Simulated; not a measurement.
The numbers below are computed, except where a source is named.
Fr51+, 36 electrons, occupied as [Ar] 3d9 4s2 4p6 4f1 (not the ground configuration).

Code: a radial shooting solver on a logarithmic mesh with Libxc functionals. Model: Dirac Kohn-Sham, PBE, spin-unpolarised, spherical densities, finite nucleus; open shells are shared between the two j in proportion to 2j + 1; Fermi nuclear charge, rms radius 5.6951 fm.

Energy parts (eV):
part                       energy
total                  -606547.25
kinetic                 732375.52
electron-nucleus      -1444945.58
Hartree                 114735.51
exchange-correlation     -8712.70

Orbitals (lengths in bohr, moments of r in powers of bohr; r(max) is where P^2 peaks):
orbital      occ.  eigenvalue (eV)      <r>    r(max)      <r^2>       <r^4>
1s1/2           2        -103910.1  0.01481  0.008954  0.0003058   2.628e-07
2s1/2           2        -21276.45  0.06140   0.05274   0.004532  0.00003636
2p1/2           2        -20603.03  0.05004   0.03814   0.003155  0.00002109
2p3/2           4        -17687.80  0.05955   0.04642   0.004317  0.00003651
3s1/2           2        -7207.134   0.1572    0.1473    0.02840    0.001212
3p1/2           2        -6910.538   0.1478    0.1366    0.02554    0.001027
3p3/2           4        -6220.838   0.1640    0.1526    0.03120    0.001503
3d3/2         3.6        -5755.603   0.1414    0.1175    0.02333   0.0009378
3d5/2         5.4        -5609.472   0.1462    0.1218    0.02483    0.001047
4s1/2           2        -3395.303   0.3154    0.3120     0.1122     0.01748
4p1/2           2        -3263.411   0.3104    0.3061     0.1094     0.01694
4p3/2           4        -3034.775   0.3340    0.3314     0.1264     0.02244
4d3/2           0        -2831.575   0.3199    0.3129     0.1173     0.02004
4d5/2           0        -2783.125   0.3264    0.3197     0.1219     0.02157
4f5/2    0.428571        -2549.471   0.2946    0.2573    0.09781     0.01468
4f7/2    0.571429        -2534.102   0.2975    0.2601    0.09960     0.01516
5s1/2           0        -1966.763   0.5359    0.5545     0.3214      0.1381

The highest occupied level is 4f7/2 at -2534.1 eV. The configuration is held as typed, so some empty levels lie below it. The density falls to 0.001 e/bohr^3 at r = 0.86 bohr. The electron density at the nucleus is 4.094e+06 e/bohr^3. Summed over all electrons, <r^2> = 1.532 bohr^2, which gives a Langevin (diamagnetic) susceptibility term of -1.21 x 10^-6 cm^3/mol.

Time and hardware: the run behind this needed 0.15 s of wall time on one thread (processor not recorded).
